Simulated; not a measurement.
System: C₂HF₅, charge 0, singlet. C2HF5 (1,1,1,2,2-pentafluoroethane, SMILES FC(F)C(F)(F)F).
B3LYP-D3(BJ)/def2-TZVP minimum from the program:
```xyz
8

F      1.2413    -1.2458     0.5159
C      0.9267    -0.1559    -0.2187
F      1.5556     0.9202     0.3036
C     -0.5940     0.0715    -0.1500
F     -1.0074     0.2544     1.1038
F     -0.9197     1.1510    -0.8742
F     -1.2304    -0.9898    -0.6643
H      1.2495    -0.3040    -1.2514
```
Charge 0, spin multiplicity 1.

Wanted: enthalpy of formation at 298 K (by atomisation, with harmonic B3LYP-D3(BJ) thermal terms and the atoms' measured values of the G2/97 table; no spin-orbit terms), in kcal/mol. Radicals and triplets start from unrestricted determinants; spin-orbit coupling is neglected. CBS(X,Y): correlation extrapolated as X^-3, Hartree-Fock from the larger set (Q,5: extrapolated as (X+1)exp(-9√X)). The functionals are non-relativistic, so their misses hold any scalar relativity. '+ core + X2C': CCSD(T) terms for core correlation (cc-pwCVTZ) and scalar relativity (cc-pVTZ-DK).

Measured: -263.0 kcal/mol, -1100.4 kJ/mol (CRC Handbook, as tabulated in the package chemicals); atomic spin-orbit terms, which the calculations lack, would raise the computed values.

**Question.** How far off this value is PBE/def2-TZVPD, in which direction, and which of these levels come nearer: r2SCAN/def2-TZVPD, B3LYP/def2-TZVPD, PBE0/def2-TZVPD, wB97M-V/def2-TZVPD, CCSD(T)/CBS(cc-pVQZ,cc-pV5Z) + core + X2C?

**Answer.** PBE gives -304.1 kcal/mol, 41.1 kcal/mol below it. Errors of the others: r2SCAN/def2-TZVPD -10.7; B3LYP/def2-TZVPD 8.5; PBE0/def2-TZVPD -6.4; wB97M-V/def2-TZVPD -7.1; CCSD(T)/CBS(cc-pVQZ,cc-pV5Z) + core + X2C -5.6 kcal/mol. Nearer than PBE: r2SCAN/def2-TZVPD, B3LYP/def2-TZVPD, PBE0/def2-TZVPD, wB97M-V/def2-TZVPD, CCSD(T)/CBS(cc-pVQZ,cc-pV5Z) + core + X2C. The highest level lies far from the tabulated value, which was not checked at its source: the neglected atomic spin-orbit terms account for part of the gap, and other missing terms or a fault of the table are possible. The molecule has only one distinct staggered conformer, the one used here.
